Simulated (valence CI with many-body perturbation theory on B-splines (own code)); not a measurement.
Values are calculated unless marked as measured or tabulated.
## Level structure of Rg⁸⁰⁺

Method: relativistic CI+MBPT: three valence electrons over a frozen Dirac-Fock core [Ar] 3d10, a basis of 11 s, 11 p, 10 d, 8 f, 5 g, 2 h functions for each j, with the one-electron correlation potential Σ1, the two-electron term Σ2, the three-electron term Σ3, Breit, model QED; selected CI, second order for the rest, scaled by the run's own slope (own B-spline code, finite nucleus).

No measured spectrum was set against this ion. As an estimate, large intervals hold to a few tenths of a per cent, small ones and those within an open d or f shell to about a per cent. The list stops below the first excitations out of the core. The start configuration was taken from a lighter ion of the sequence.

Levels 46 to 90 of 154, with energies above the lowest level, (4s^2 4p1/2) J=1/2. "Leading %" is the weight of the configuration and term that name the level; weights of strongly mixed levels are sums over their largest components and can fall short. In the jj column 3d3/2^4 stands for four electrons in 3d with j = 3/2.

```
No.  Configuration  Term     J  E (eV)  Leading %  Second component       g                 Leading jj
 46         4s4p4d   ⁴F°   9/2  2460.8        100                     1.319     4s 4p3/2 4d5/2 (100 %)
 47         4s4p4d   ²D°   5/2  2480.3         45   40 % 4s4p4d ⁴P°   1.349     4s 4p3/2 4d5/2 (100 %)
 48         4s4p4d   ²F°   7/2  2488.7         50   38 % 4s4p4d ⁴D°   1.249      4s 4p3/2 4d5/2 (99 %)
 49         4s4p4d   ²D°   3/2  2491.5         46   35 % 4s4p4d ²P°   1.121      4s 4p3/2 4d5/2 (98 %)
 50         4s4p4d   ²F°   7/2  2502.2         63   28 % 4s4p4d ⁴D°   1.218     4s 4p3/2 4d5/2 (100 %)
 51         4s4p4d   ²P°   1/2  2510.5         82    9 % 4s4p4d ⁴D°   0.747      4s 4p3/2 4d5/2 (98 %)
 52          4p²4d    ²F   5/2  2516.7         48     40 % 4p²4d ⁴F   0.951   4p1/2 4p3/2 4d3/2 (97 %)
 53         4s4p4d   ²P°   3/2  2517.1         72   11 % 4s4p4d ⁴P°   1.304     4s 4p3/2 4d5/2 (100 %)
 54          4p²4d    ⁴F   3/2  2521.0         42     25 % 4p²4d ⁴D   0.890   4p1/2 4p3/2 4d3/2 (99 %)
 55          4p²4d    ⁴D   1/2  2521.7         80     16 % 4p²4d ²P   0.170  4p1/2 4p3/2 4d3/2 (100 %)
 56         4s4p4d   ²D°   5/2  2522.3         60   23 % 4s4p4d ²F°   1.113      4s 4p3/2 4d5/2 (98 %)
 57          4p²4d    ²G   7/2  2528.6         57     25 % 4p²4d ²F   1.004   4p1/2 4p3/2 4d3/2 (99 %)
 58          4p²4d    ²D   3/2  2551.4         41     27 % 4p²4d ²P   1.153   4p1/2 4p3/2 4d3/2 (97 %)
 59          4p²4d    ²D   5/2  2552.8         37     18 % 4p²4d ²F   1.130   4p1/2 4p3/2 4d3/2 (96 %)
 60          4p²4d    ²P   1/2  2554.5         38     33 % 4p²4d ⁴P   1.681   4p1/2 4p3/2 4d3/2 (95 %)
 61          4s4d²    ⁴F   3/2  2616.3         71     23 % 4s4d² ²D   0.528          4s 4d3/2^2 (97 %)
 62          4s4d²    ⁴F   5/2  2628.6         36     27 % 4s4d² ²F   1.042          4s 4d3/2^2 (93 %)
 63          4s4d²    ⁴P   1/2  2640.6         47     34 % 4s4d² ²S   2.094          4s 4d3/2^2 (95 %)
 64          4p²4d    ⁴D   7/2  2685.4         49     34 % 4p²4d ⁴F   1.300   4p1/2 4p3/2 4d5/2 (99 %)
 65          4p²4d    ²G   9/2  2690.6         63     32 % 4p²4d ⁴F   1.169   4p1/2 4p3/2 4d5/2 (94 %)
 66          4p²4d    ²P   3/2  2696.8         50     22 % 4p²4d ⁴P   1.318   4p1/2 4p3/2 4d5/2 (98 %)
 67          4p²4d    ²D   5/2  2699.1         39     28 % 4p²4d ²F   1.096   4p1/2 4p3/2 4d5/2 (96 %)
 68          4p²4d    ⁴P   5/2  2714.3         45     27 % 4p²4d ²D   1.290   4p1/2 4p3/2 4d5/2 (98 %)
 69          4p²4d    ²F   7/2  2715.2         64     18 % 4p²4d ⁴F   1.130   4p1/2 4p3/2 4d5/2 (94 %)
 70          4p²4d    ²D   3/2  2722.0         59     18 % 4p²4d ²P   0.928   4p1/2 4p3/2 4d5/2 (96 %)
 71          4p²4d    ²P   1/2  2722.2         52     38 % 4p²4d ²S   1.217   4p1/2 4p3/2 4d5/2 (96 %)
 72          4s4d²    ⁴F   7/2  2769.1         38    18 % 4s4p4f ⁴F   1.126      4s 4d3/2 4d5/2 (50 %)
 73          4s4d²    ⁴F   5/2  2772.8         29    24 % 4s4p4f ⁴F   1.091      4s 4d3/2 4d5/2 (53 %)
 74          4s4d²    ²G   9/2  2774.7         33    26 % 4s4p4f ⁴G   1.142      4s 4p3/2 4f5/2 (54 %)
 75          4s4d²    ⁴P   3/2  2780.6         40    22 % 4s4p4f ⁴D   1.166      4s 4d3/2 4d5/2 (56 %)
 76          4s4d²    ⁴P   3/2  2787.1         46    33 % 4s4p4f ⁴D   1.294      4s 4p3/2 4f5/2 (50 %)
 77          4s4d²    ²G   7/2  2787.8         36     20 % 4s4d² ²F   0.990      4s 4d3/2 4d5/2 (68 %)
 78         4s4p4f    ⁴D   1/2  2788.0        100                    -0.007     4s 4p3/2 4f5/2 (100 %)
 79         4s4p4f    ⁴F   5/2  2788.3         24     21 % 4s4d² ⁴P   1.155      4s 4p3/2 4f5/2 (50 %)
 80          4s4d²    ⁴F   7/2  2789.9         32    24 % 4s4p4f ⁴F   1.134      4s 4p3/2 4f5/2 (54 %)
 81          4s4d²    ²F   5/2  2795.9         45     14 % 4s4d² ⁴P   1.030      4s 4d3/2 4d5/2 (73 %)
 82          4p4d²   ⁴G°   5/2  2802.3         50    37 % 4p4d² ²F°   0.748      4p1/2 4d3/2^2 (100 %)
 83          4s4d²    ²P   3/2  2803.0         40     20 % 4s4d² ²D   1.071      4s 4d3/2 4d5/2 (78 %)
 84          4s4d²    ²G   9/2  2806.6         37    24 % 4s4p4f ⁴G   1.175      4s 4d3/2 4d5/2 (49 %)
 85          4s4d²    ²P   1/2  2808.7         64     30 % 4s4d² ⁴P   1.277      4s 4d3/2 4d5/2 (94 %)
 86         4s4p4f    ²F   5/2  2811.9         50    14 % 4s4p4f ⁴D   0.940      4s 4p3/2 4f5/2 (76 %)
 87         4s4p4f    ²D   3/2  2818.6         63    17 % 4s4p4f ⁴F   0.773      4s 4p3/2 4f5/2 (88 %)
 88         4s4p4f    ²G   7/2  2825.5         39     21 % 4s4d² ²G   0.960      4s 4p3/2 4f5/2 (62 %)
 89         4s4p4f    ⁴G  11/2  2831.6        100                     1.259     4s 4p3/2 4f7/2 (100 %)
 90          4p4d²   ²P°   1/2  2834.8         50    36 % 4p4d² ⁴D°   0.642       4p1/2 4d3/2^2 (99 %)
```

Where two levels of one J and parity lie close, their mixing, g and order are uncertain.

Timing: the calculation behind this took 70 s of wall time on one thread of Intel Xeon 6975P-C (Granite Rapids). The host was shared, so the time is rough.
